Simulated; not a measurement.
Reactions of `C[SiH]1[SiH2]C1F`.

Program: an electronic-structure code. Geometries: PBE0-D4/def2-TZVP. ΔE: electronic, gas phase. CCSD(T)/CBS is the MP2 limit (def2-TZVPP, def2-QZVPP) plus CCSD(T) − MP2 in def2-TZVPP, frozen cores. This one scheme is used for every species, atoms too. Open shells (•) are unrestricted, without spin–orbit coupling. Spin–orbit coupling would lower the free atoms: a little for C, F, Si. Each species was taken in one conformer, which may not be the lowest. Close contacts that the SMILES don't draw, and that count in the energies: H···Si 1.62 Å in `C[Si@H]1[SiH2][C@H]1F`; H···Si 1.63 Å in `N[Si@@H]1[SiH2][C@H]1F`; H···Si 1.62 Å in `C[Si@H]1[SiH2][C@H]1Cl`.

Order these by ΔE at CCSD(T)/CBS, lowest first. (Best estimate.)
A. `C[Si@H]1[SiH2][C@H]1F` → 2 C• + F• + 7 H• + 2 Si•
B. `C[Si@H]1[SiH2][C@H]1F` + NH₃ → `N[Si@@H]1[SiH2][C@H]1F` + CH₄
C. `C[Si@H]1[SiH2][C@H]1F` → `F[C@H]1C[Si@H]1[SiH3]`
D. `C[Si@H]1[SiH2][C@H]1F` → `FC1C[SiH2][SiH2]1`
E. `C[Si@H]1[SiH2][C@H]1F` → `F[SiH2]C1C[SiH2]1`
F. `C[Si@H]1[SiH2][C@H]1F` → `CC1(F)[SiH2][SiH2]1`
G. `C[Si@H]1[SiH2][C@H]1F` → `C[C@H]1[SiH2][Si@@H]1F`
H. `C[Si@H]1[SiH2][C@H]1F` + HCl → `C[Si@H]1[SiH2][C@H]1Cl` + H–F

E (-254.3 kJ/mol), G (-217.8 kJ/mol), D (-71.1 kJ/mol), H (-51.5 kJ/mol), B (-40.0 kJ/mol), C (-7.5 kJ/mol), F (+10.6 kJ/mol), A (+4098.2 kJ/mol).

Largest T1 diagnostic: 0.015, for `C[Si@H]1[SiH2][C@H]1F`.

Wall times of runs on species here (2 to 12 atoms): PBE0-D4/def2-TZVP vibrational analysis (5 runs), 1.2 s to 2.9 min each; CCSD(T)/def2-TZVPP single point (12 runs), 0.25 s to 4.4 min each. They ran on 2 to 4 threads of various AMD EPYC, Arm Neoverse and Intel Xeon processors (where recorded). Some hosts were shared with other jobs. The program was a development build.
